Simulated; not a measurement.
All-electron atom: Ho IV in [Kr] 4d10 4f12 5s2 5p4 (not the ground configuration). All-electron calculation, scalar-relativistic Kohn-Sham, exchange-only LDA, spin-polarised, spherical densities, point nucleus; open shells are filled with parallel spins first (spin-orbit coupling, left out, can overturn this in heavy ions). Program: a radial shooting solver on a logarithmic mesh with Libxc functionals.

Normalised radial functions P(r) = r R(r), r in bohr:

```
   r/bohr * 5s up, o 4f up (the largest magnitude, 1.08, reaches the edge; | marks zero, & curves that meet)
 0.003882                             o  *
 0.004519                             o  *
 0.005261                             o   *
 0.006075                             o   *
 0.007073                             o   *
 0.008234                             o   *
 0.009585                             o   *
  0.01107                             o   *
  0.01289                             o   *
    0.015                             o  *
  0.01747                             o  *
  0.02017                             o *
  0.02348                             o*
  0.02734                            *o
  0.03182                           * o
  0.03675                         *   o
  0.04279                        *    o
  0.04981                       *     o
  0.05799                      *      o
  0.06697                       *     |o
  0.07796                        *    |o
  0.09076                           * | o
   0.1057                             |* o
    0.122                             |   o*
   0.1421                             |     o *
   0.1654                             |       o*
   0.1925                             |        *o
   0.2223                             |     *      o
   0.2589                             *                o
   0.3013                       *     |                   o
   0.3508                  *          |                      o
   0.4051               *             |                        o
   0.4717                 *           |                          o
   0.5491                      *      |                          o
   0.6392                             | *                       o
   0.7382                             |          *             o
   0.8594                             |                   * o
        1                             |                  o     *
    1.165                             |               o         *
    1.345                             |             o         *
    1.566                             |          o        *
    1.823                             |       o     *
    2.122                             |     o  *
    2.451                             |   o*
    2.853                             |  &
    3.322                             |*o
    3.867                             *o
    4.466                             &
    5.199                             &
    6.053                             &
    7.046                             &
    8.138                             &
    9.473                             &
```

5s up: eigenvalue -77.493 eV, 4 radial nodes at r = 0.0251, 0.0995, 0.260, 0.616 bohr, <r> = 1.27 bohr, 90 % of the charge inside 1.83 bohr. 4f up: eigenvalue -28.158 eV, 0 radial nodes, <r> = 0.857 bohr, 90 % of the charge inside 1.51 bohr.

Time and hardware: the calculation behind this took 0.29 s of wall time on one thread of Arm Neoverse V2. The host was shared with other jobs.
